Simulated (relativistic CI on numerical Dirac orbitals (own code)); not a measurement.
**Level scheme of Cf LVI**

Calculated at this level of theory: Dirac-Coulomb-Breit CI, separate exchange-only KLI orbitals for each configuration, QED by a radiative potential, unscaled Slater integrals (own radial code, finite nucleus).

Configurations in the expansion (outside the closed core [Ar] 3d10): 4s²4p⁶4d⁷, 4s²4p⁶4d⁶4f, 4s²4p⁵4d⁸, 4s²4p⁵4d⁷4f, 4s4p⁶4d⁸, 4s4p⁶4d⁷4f, 4s²4p⁶4d⁶5s, 4s²4p⁶4d⁵4f5s, 4s²4p⁶4d⁶5p, 4s²4p⁵4d⁷5s, 4s²4p⁶4d⁶5f, 4p⁶4d⁸4f, 4s²4p⁶4d⁵5s5p, 4s²4p⁶4d⁶6s, 4s4p⁶4d⁷5s, 4p⁶4d⁹, 4p⁵4d¹⁰, 4p⁵4d⁹4f, 4s²4p⁶4d⁵5s², 4s²4p⁶4d⁴4f5s², 4s²4p⁵4d⁵4f5s², 4s4p⁶4d⁵4f5s², 4p⁶4d⁸5s, 4p⁵4d⁹5s, 4p⁵4d⁸4f5s, 4p⁶4d⁷5s², 4p⁶4d⁶4f5s², 4p⁵4d⁸5s², 4p⁵4d⁷4f5s². Double excitations out of closed p, d and f shells are left out; levels of such configurations are missing from the list, as are those of other unlisted configurations, and high levels can miss mixing partners.

The lowest level is 4s²4p⁶4d⁷ ⁴F9/2, with 53 % of that term; Hund's rules for 4s²4p⁶4d⁷ give ⁴F with J = 9/2, in agreement.

```
No.  Configuration  Term     J   E (Ry)   %  Next component (%)
  1      4s²4p⁶4d⁷    ⁴F   9/2   0.0000  53               39 ²G
  2      4s²4p⁶4d⁷    ²P   3/2   0.5824  49               29 ²D
  3      4s²4p⁶4d⁷    ²D   5/2   0.9809  52               22 ⁴P
  4      4s²4p⁶4d⁷    ⁴F   7/2   5.5641  82               16 ²G
  5      4s²4p⁶4d⁷    ⁴F   9/2   5.8566  40               37 ²H
  6      4s²4p⁶4d⁷    ⁴P   3/2   6.0271  37               32 ²D
  7      4s²4p⁶4d⁷    ⁴P   5/2   6.1179  56               20 ²D
  8      4s²4p⁶4d⁷    ²P   1/2   6.1775  51               49 ⁴P
  9      4s²4p⁶4d⁷    ²H  11/2   6.2349  99    1 4s²4p⁵4d⁷4f ²H
 10      4s²4p⁶4d⁷    ²F   7/2   6.5813  60               36 ²G
 11      4s²4p⁶4d⁷    ²F   5/2   6.7296  56               34 ²D
 12      4s²4p⁶4d⁷    ²D   3/2   7.6385  88                7 ²P
 13      4s²4p⁶4d⁷    ⁴F   5/2  11.4607  68               28 ²D
 14      4s²4p⁶4d⁷    ⁴P   3/2  11.6444  37               36 ⁴F
 15      4s²4p⁶4d⁷    ²H   9/2  11.8658  55               38 ²G
 16      4s²4p⁶4d⁷    ⁴P   1/2  11.9141  51               49 ²P
 17      4s²4p⁶4d⁷    ²G   7/2  11.9785  47               38 ²F
 18      4s²4p⁶4d⁷    ²D   5/2  13.1207  65               22 ²F
 19      4s²4p⁶4d⁷    ²D   3/2  17.6930  50               28 ⁴F
 20      4d⁶(3F)4f   ⁴G°   9/2  22.5916  22              19 ²H°
 21      4d⁶(3F)4f   ⁴F°   7/2  22.8723  20              15 ²G°
 22      4d⁶(3F)4f   ⁴H°  11/2  22.8914  21              18 ⁴G°
 23      4d⁶(3F)4f   ⁴D°   5/2  23.0507  20              18 ⁴F°
 24      4d⁶(3P)4f   ⁴D°   3/2  23.1132  26              20 ²D°
 25      4d⁶(3P)4f   ⁴D°   1/2  23.1190  55              29 ²P°
 26      4d⁶(1D)4f   ²F°   5/2  23.2982  23              22 ⁴F°
 27      4d⁶(3F)4f   ²I°  13/2  23.3181  22              20 ⁴H°
 28      4d⁶(3F)4f   ⁴P°   3/2  23.3909  17              14 ⁴D°
 29      4d⁶(3P)4f   ²G°   9/2  23.5362  22              22 ²H°
 30      4d⁶(1D)4f   ²G°   7/2  23.6945  20              19 ⁴F°
 31      4d⁶(1S)4f   ²F°   5/2  24.4887  31              24 ⁴G°
 32      4d⁶(3F)4f   ⁴H°  13/2  24.6656  38              24 ²I°
 33      4d⁶(3F)4f   ⁴F°   9/2  24.6658  21    19 4s²4p⁵4d⁸ ⁴F°
 34      4d⁶(3F)4f   ²F°   7/2  24.6659  27              20 ⁴D°
 35      4d⁶(1G)4f   ²P°   1/2  24.8353  25    18 4s²4p⁵4d⁸ ²P°
 36      4d⁶(3F)4f   ⁴I°  15/2  24.8800  43              26 ⁶H°
 37     4p⁵4d⁸(3F)   ⁴G°  11/2  24.9213  38  25 4s²4p⁶4d⁶4f ⁴G°
 38      4d⁶(3P)4f   ²D°   3/2  25.0928  28              20 ²P°
 39     4p⁵4d⁸(3F)   ²D°   5/2  25.1604  33  11 4s²4p⁶4d⁶4f ²D°
 40      4d⁶(3P)4f   ⁴F°   9/2  25.3687  32              26 ²G°
 41     4p⁵4d⁸(3F)   ⁴G°  11/2  25.5131  33  19 4s²4p⁶4d⁶4f ⁴G°
 42     4p⁵4d⁸(1D)   ²F°   7/2  25.6457  39              28 ⁴D°
 43      4d⁶(3P)4f   ⁴G°  11/2  25.9769  17              16 ²H°
 44    4s²4p⁶4d⁶4f   ²F°   5/2  26.1121  15              15 ²D°
 45      4d⁶(3F)4f   ⁴D°   3/2  26.2291  23              22 ²D°
 46     4p⁵4d⁸(3F)   ⁴F°   9/2  26.2576  28              18 ²G°
 47    4s²4p⁶4d⁶4f   ⁴D°   7/2  26.4067  17              17 ²F°
 48      4d⁶(1D)4f   ²F°   5/2  26.5985  20              13 ⁴G°
 49      4d⁶(1S)4f   ²F°   7/2  26.6117  22              18 ⁴D°
 50     4p⁵4d⁸(1D)   ²P°   1/2  26.7677  24  17 4s²4p⁶4d⁶4f ⁴P°
 51      4d⁶(3P)4f   ⁴F°   7/2  26.9129  17              15 ²F°
 52     4p⁵4d⁸(1D)   ²P°   3/2  27.1424  26              19 ²D°
 53     4p⁵4d⁸(3F)   ²D°   5/2  27.2963  33  10 4s²4p⁶4d⁶4f ²D°
 54     4p⁵4d⁸(1S)   ²P°   3/2  27.3656  46              12 ⁴P°
 55      4d⁶(5D)4f   ⁶G°   7/2  27.9417  29              25 ⁴G°
 56      4d⁶(3H)4f   ⁴I°   9/2  28.0531  23              18 ⁶G°
 57      4d⁶(5D)4f   ⁶F°   5/2  28.1257  24              14 ⁶G°
 58      4d⁶(5D)4f   ⁶D°   1/2  28.1881  43              26 ⁴P°
 59      4d⁶(5D)4f   ⁶D°   3/2  28.2057  23              18 ⁶F°
 60      4d⁶(3G)4f   ⁴I°  11/2  28.2720  31              19 ⁴H°
 61    4s²4p⁶4d⁶4f   ⁴H°   7/2  28.3756  22              16 ⁴F°
 62      4d⁶(3P)4f   ⁴F°   3/2  28.3761  34              22 ⁶G°
 63      4d⁶(5D)4f   ⁴F°   9/2  28.3956  20              19 ⁴H°
 64      4d⁶(3H)4f   ⁴K°  13/2  28.4684  22              22 ⁴I°
 65      4d⁶(1I)4f   ²I°  11/2  28.5040  26              23 ⁴G°
 66    4s²4p⁶4d⁶4f   ⁴D°   5/2  28.5118  21              18 ²D°
 67      4d⁶(3D)4f   ⁴H°   7/2  28.6348  18              17 ⁴D°
 68      4d⁶(3H)4f   ⁴K°  15/2  28.6405  30              21 ²K°
 69      4d⁶(3H)4f   ²L°  17/2  28.6874  35              34 ²M°
 70      4d⁶(5D)4f   ⁴H°  13/2  28.7250  25              21 ²I°
```

Energies count from the lowest computed level; ° marks odd parity. Percentages are summed over parent terms; the parents shown are those of the largest component, closed shells are left out there.

The mean weight of the leading LS term, summed over parents, in these 70 levels is 35 %, and that of the leading jj configuration (from the same eigenvectors) 87 %, so jj coupling describes them better and the LS labels are nominal.

At this charge energies of transitions that change n are usually good to better than 1 %, and those within a shell (Δn = 0) to a few per cent.

LS names give the leading component of a level, which can be under half, so a name can repeat, a term be missing and a line seem to break the LS rules.

Run time: the calculation behind this took 12 s of wall time on one thread of Arm Neoverse V2. The host was shared, so the time is rough.
